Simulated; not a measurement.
Reactions of AlH6NOSi, SMILES `[OH][AlH][NH][SiH3]`.

Isolated molecules relaxed with PBE0-D4/def2-TZVP; ΔE leaves out vibrations. CCSD(T)/CBS is the MP2 limit (def2-TZVPP, def2-QZVPP) plus CCSD(T) − MP2 in def2-TZVPP, frozen cores. This one scheme is used for every species. DFT in def2-TZVPP. def2 core potentials past Kr. For Ga, I, K outer-core shells are correlated without core-valence functions, which leaves a few kJ/mol of doubt a bond. Scalar relativity is left out up to krypton. One conformer a species, not always the lowest.

| reaction | PBE-D4 (kJ/mol) | MP2/CBS(def2) (kJ/mol) | PBE0-D4 (kJ/mol) | CCSD/CBS(def2) (kJ/mol) | CCSD(T)/CBS(def2) (kJ/mol) |
| --- | --- | --- | --- | --- | --- |
| `[OH][AlH][NH][SiH3]` + `COB(O)S` → `COB(S)O[SiH3]` + `[NH2][AlH][OH]` | -28 | -34 | -29 | -35 | -34 |
| `[OH][AlH][NH][SiH3]` + `[OH][Ga]([OH])[OH]` → `[OH][Ga]([OH])[O][SiH3]` + `[NH2][AlH][OH]` | -39 | -46 | -42 | -48 | -46 |
| `[OH][AlH][NH][SiH3]` + `CC[SiH2]I` → `[SiH3]C[SiH2]I` + `C[NH][AlH][OH]` | 75 | 89 | 79 | 87 | 85 |
| `[OH][AlH][NH][SiH3]` + `C#COCC` → `C#CO[CH2][AlH][OH]` + `CN[SiH3]` | 132 | 155 | 138 | 155 | 150 |
| `[OH][AlH][NH][SiH3]` + `[KH]` → `[AlH2][NH][SiH3]` + `[OH][K]` | 23 | -1 | 25 | 10 | 10 |
| `[OH][AlH][NH][SiH3]` + `CO[SiH](F)OC` → `CO[SiH](F)O[SiH3]` + `C[NH][AlH][OH]` | -56 | -65 | -58 | -64 | -63 |
| `[OH][AlH][NH][SiH3]` + `O[SiH2][SiH2]P` → `[OH][AlH][SiH2]P` + `O[SiH2]N[SiH3]` | 16 | 18 | 15 | 16 | 16 |
| `[OH][AlH][NH][SiH3]` + CH₃NH₂ → `C[NH][AlH][OH]` + `N[SiH3]` | 11 | 13 | 13 | 14 | 14 |

Largest T1 diagnostic: 0.017, for `[KH]`.

Wall times of runs on species here (2 to 13 atoms): PBE-D4/def2-TZVPP single point (22 runs), 0.65 to 7.5 s each on 2 to 4 threads, plus one NVIDIA H100 GPU for 3 of the runs; PBE0-D4/def2-TZVP vibrational analysis (12 runs), 10 s to 3.2 min each on 2 to 4 threads. They ran on various AMD EPYC, Arm Neoverse and Intel Xeon processors (where recorded). Some hosts and some GPUs were shared, so the times are rough. The program was a development build.
